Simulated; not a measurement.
```yaml
crystal:
  periodic: [false, false, false]
  atoms:
    - {symbol: C, position_ang: [-2.101893, 0.148500, 0.466466]}
    - {symbol: Sn, position_ang: [0.126734, 0.061853, -0.089948]}
    - {symbol: C, position_ang: [1.142331, -1.741478, 0.704769]}
    - {symbol: N, position_ang: [0.767884, 1.948413, 0.464455]}
    - {symbol: N, position_ang: [0.542685, 0.244990, -2.033452]}
    - {symbol: H, position_ang: [-2.380489, 1.044874, -0.053162]}
    - {symbol: H, position_ang: [-2.124481, 0.191310, 1.507807]}
    - {symbol: H, position_ang: [-2.465244, -0.816280, -0.036603]}
    - {symbol: H, position_ang: [0.957583, -1.706450, 1.743067]}
    - {symbol: H, position_ang: [2.183685, -1.668608, 0.337964]}
    - {symbol: H, position_ang: [0.654045, -2.492504, 0.303195]}
    - {symbol: H, position_ang: [0.441838, 2.114982, 1.610920]}
    - {symbol: H, position_ang: [1.807823, 1.883834, 0.271566]}
    - {symbol: H, position_ang: [0.350991, -0.785463, -2.650028]}
    - {symbol: H, position_ang: [-0.095499, 0.936238, -2.528044]}
basis:
  gaussian: {orbitals: def2-TZVPP}
magnetization: {spin_polarized: true, initial_magnetization: 6}
hamiltonian: {xc: {name: BHLYP}}
output: {forces: true}
```

```sh
$ dft run in.yaml --threads 4 --pin off --events-out ev --progress --plain --max-ram 11315MiB
```

Shortened log:

```
Functional definition: BHLYP
1854 factors; their error is unknown
mean field evaluation 1: about -11020.5362 eV, gradient 4.2e1 eV
mean field evaluation 2: about -11022.9159 eV, gradient 3.5e1 eV
mean field evaluation 4: about -11028.5646 eV, gradient 2.8e0 eV
mean field evaluation 8: about -11028.6132 eV, gradient 1.9e-1 eV
mean field evaluation 16: about -11028.7823 eV, gradient 1.1e-2 eV
mean field evaluation 32: about -11028.7823 eV, gradient 3.5e-5 eV
mean field -11028.78229318 eV, -405.3002736973 hartree, gradient 1.3e-5 eV, S^2 12.019832; 4 other end points of the search recorded, 0 dependent functions left out
reference -11028.78253084 eV, -405.3002824309 hartree; 32, 26 occupied and 282, 288 virtual orbitals, 1854 factors
Total energy: -11028.78253084 eV, -405.3002824309 hartree
Atom 0 at    -2.101893     0.148500     0.466466 Å, force    -4.922879    -1.374674    -1.145710 eV/Å
Atom 1 at     0.126734     0.061853    -0.089948 Å, force     0.124728    -1.574065     1.713302 eV/Å
Atom 2 at     1.142331    -1.741478     0.704769 Å, force     4.511350     0.479454     1.513294 eV/Å
Atom 3 at     0.767884     1.948413     0.464455 Å, force     0.783165     1.572347     2.721514 eV/Å
Atom 4 at     0.542685     0.244990    -2.033452 Å, force    -0.866295    -0.564585    -5.263038 eV/Å
Atom 5 at    -2.380489     1.044874    -0.053162 Å, force     0.064133     0.290315    -0.155064 eV/Å
Atom 6 at    -2.124481     0.191310     1.507807 Å, force     0.042431    -0.038745     1.283684 eV/Å
Atom 7 at    -2.465244    -0.816280    -0.036603 Å, force     0.869394     1.778089     1.029344 eV/Å
Atom 8 at     0.957583    -1.706450     1.743067 Å, force     0.284493     0.444600     0.799720 eV/Å
Atom 9 at     2.183685    -1.668608     0.337964 Å, force    -0.712627     0.072210     0.585971 eV/Å
Atom 10 at     0.654045    -2.492504     0.303195 Å, force    -2.303598    -3.364896    -2.186663 eV/Å
Atom 11 at     0.441838     2.114982     1.610920 Å, force     0.858573     0.471078    -2.077800 eV/Å
Atom 12 at     1.807823     1.883834     0.271566 Å, force    -0.491241     0.865177     0.405501 eV/Å
Atom 13 at     0.350991    -0.785463    -2.650028 Å, force     0.774941     1.200681     0.547279 eV/Å
Atom 14 at    -0.095499     0.936238    -2.528044 Å, force     0.983431    -0.256988     0.228667 eV/Å
Dipole moment:    -0.180854    -0.005301     0.225046 e Å
```

In this input the spin is set far too high for this molecule. The run converged. The result belongs to that input, not to the molecule as meant.
